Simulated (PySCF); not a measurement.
The aim was a calculation of HTe, charge +1, singlet, geometry from GFN2-xTB (a state made from the parent by changing its charge) (core potentials on Te) with HF/def2-SVP (PySCF).

PySCF was given this input:
```python
from pyscf import gto, scf

mol = gto.Mole()
mol.atom = '''
    Te   -0.000000   -0.000000   -0.031709
    H     0.000000    0.000000    1.648883
'''
mol.basis = '6-311g**'
mol.charge = 1
mol.spin = 0
mol.verbose = 4
mol.build()

mf = scf.RHF(mol)
mf.kernel()
mf.analyze()
```

It wrote (shortened):

```
Traceback (most recent call last):
  File "site-packages/pyscf/gto/basis/__init__.py", line 718, in load
  File "site-packages/pyscf/gto/basis/parse_nwchem.py", line 102, in load
pyscf.lib.exceptions.BasisNotFoundError: Basis set not found for Te

During handling of the above exception, another exception occurred:

Traceback (most recent call last):
  File "site-packages/pyscf/gto/basis/__init__.py", line 737, in load
  File "site-packages/basis_set_exchange/api.py", line 246, in get_basis
KeyError: 'Element te (Z=52) not found in basis 6-311g** version 0'

During handling of the above exception, another exception occurred:

Traceback (most recent call last):
  File "input.py", line 12, in <module>
  File "site-packages/pyscf/gto/mole.py", line 2563, in build
  File "site-packages/pyscf/gto/mole.py", line 458, in format_basis
  File "site-packages/pyscf/gto/mole.py", line 493, in converter
  File "site-packages/pyscf/gto/mole.py", line 486, in load
  File "site-packages/pyscf/gto/basis/__init__.py", line 740, in load
pyscf.lib.exceptions.BasisNotFoundError: Basis set not found for Te in 6-311g**
```

Q: What went wrong, and how is it mended?

A: 6-311G** has no functions for one of the elements. The program stops before any SCF cycle: `pyscf.lib.exceptions.BasisNotFoundError: Basis set not found for Te in 6-311g**`. Mend: use a set that covers all elements, such as def2-SVP.
```diff
 '''
-mol.basis = '6-311g**'
+mol.basis = 'def2-svp'
+mol.ecp = {'Te': 'def2-svp'}
 mol.charge = 1
```
The mended run converges to -267.20058 Eh.
